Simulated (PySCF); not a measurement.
Species: BrH5SSi2.
Geometry (GFN2-xTB, Å), atoms numbered from 1 in this order:
```
atom  x, y, z in Å
Si1   -1.7015   -0.1360   -0.2628
S2    -0.0692    1.2079   -0.6959
Si3    1.6229    0.3555    0.2896
Br4    2.0100   -1.7087   -0.4100
H5    -2.8161    0.5424   -0.8951
H6    -1.8019   -0.2073    1.1912
H7    -1.3730   -1.4292   -0.8427
H8     2.7526    1.1602   -0.1149
H9     1.3897    0.2211    1.7154
```

Jobs on this species (9 atoms, 84 electrons) with PySCF (density fitting). Hardware of each: Arm Neoverse V1, one thread (shared host). Other jobs ran on the host; a repeat could differ by tens of per cent or more. Peak memory is the resident size of the whole Python process, interpreter and libraries included.

```json
{"level and settings": "PBE0/pcSseg-1", "work": "shieldings, charges and field gradients, density and orbital grids written", "basis functions": "138", "SCF cycles": "?", "wall time": "?", "peak memory": "?"}
{"level and settings": "delta-SCF UKS SCAN, pcX-2 on the ionised atom, pcseg-1 elsewhere, spin-free X2C", "work": "ΔSCF core ionisation, 6 holes", "basis functions": "148", "SCF cycles": "79", "wall time": "39 s", "peak memory": "0.59 GiB"}
{"level and settings": "wB97X-D/def2-SVPD", "work": "8 singlets by full TDDFT, 3 Tamm–Dancoff triplets, polarisability, density and orbital grids written", "basis functions": "156", "SCF cycles": "11", "wall time": "26 s", "peak memory": "0.67 GiB"}
```

Fill in the missing figures.

- PBE0/pcSseg-1; shieldings, charges and field gradients, density and orbital grids written: 18 s, 0.67 GiB, 10 SCF cycles

What do all jobs in the table cost together?

About 83 s; the longest takes about 47 % of that, and about 2.2 times as long as the shortest.
